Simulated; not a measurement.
Ga(S2COMe)3 (C6H9GaO3S6), 25 atoms. Hardware: 2 threads of AMD EPYC 7R13 on a shared host and a share (18 GiB) of an NVIDIA H100 80GB HBM3.

Correlated methods freeze 48 core orbitals; core or outer-core shells of Ga are correlated, in sets that lack core-valence functions. Single mean-field runs in def2-TZVP are fitted with def2-universal-jkfit.

(1) How many basis functions does each of these runs have, and roughly what does it cost? r2SCAN-D4/def2-TZVP, charge 0 triplet at the geometry of the charge 0 singlet, energy, from earlier orbitals; PBE-D4/def2-TZVP, charge 0 singlet, energy and forces, from earlier orbitals; PBE0-D4/def2-SVP, charge 0 singlet, energy, from earlier orbitals; PBE-D4/def2-TZVP, charge 1 doublet at the geometry of the charge 0 singlet, energy, from earlier orbitals; RPA@PBE/def2-TZVP, charge 0 singlet, energy, from earlier orbitals; B3LYP-D4/def2-TZVP, charge 0 singlet, energy and forces, from earlier orbitals; PBE-D4/def2-SVP, charge 0 singlet, energy, from earlier orbitals; HF/STO-3G, charge 0 singlet, energy; PBE0-D4/def2-TZVP, charge 1 doublet at the geometry of the charge 0 singlet, energy; r2SCAN-D4/def2-SVP, charge 0 singlet, relaxation, 5 steps; revPBE-D4/def2-TZVP, charge 0 singlet, energy, from earlier orbitals; r2SCAN-D4/def2-TZVP, charge 0 singlet, energy, from earlier orbitals.

Answers

(1) Other jobs shared the machine, so times can vary by a factor of up to 3. A dash marks memory too small to be measured apart from the calling script's.

| run | functions | fitting or Cholesky vectors | wall time | peak host memory (GiB) |
| --- | --- | --- | --- | --- |
| HF/STO-3G, charge 0 singlet, energy | 126 | 1569 | 3 s | – |
| PBE-D4/def2-SVP, charge 0 singlet, energy, from earlier orbitals | 311 | 3484 | 4.6 s | – |
| revPBE-D4/def2-TZVP, charge 0 singlet, energy, from earlier orbitals | 603 | 1877 | 4.7 s | – |
| PBE-D4/def2-TZVP, charge 0 singlet, energy and forces, from earlier orbitals | 603 | 1877 | 5.5 s | – |
| PBE0-D4/def2-SVP, charge 0 singlet, energy, from earlier orbitals | 311 | 3007 | 5.5 s | – |
| r2SCAN-D4/def2-TZVP, charge 0 singlet, energy, from earlier orbitals | 603 | 1877 | 5.5 s | – |
| RPA@PBE/def2-TZVP, charge 0 singlet, energy, from earlier orbitals | 603 | 3939 | 7.5 s | 3.5 |
| B3LYP-D4/def2-TZVP, charge 0 singlet, energy and forces, from earlier orbitals | 603 | 1877 | 8 s | 1.3 |
| PBE-D4/def2-TZVP, charge 1 doublet at the geometry of the charge 0 singlet, energy, from earlier orbitals | 603 | 1877 | 8.5 s | 1.2 |
| r2SCAN-D4/def2-TZVP, charge 0 triplet at the geometry of the charge 0 singlet, energy, from earlier orbitals | 603 | 1877 | 12 s | 1.4 |
| PBE0-D4/def2-TZVP, charge 1 doublet at the geometry of the charge 0 singlet, energy | 603 | 1877 | 13 s | 1.2 |
| r2SCAN-D4/def2-SVP, charge 0 singlet, relaxation, 5 steps | 311 | 3484 | 15 s | – |
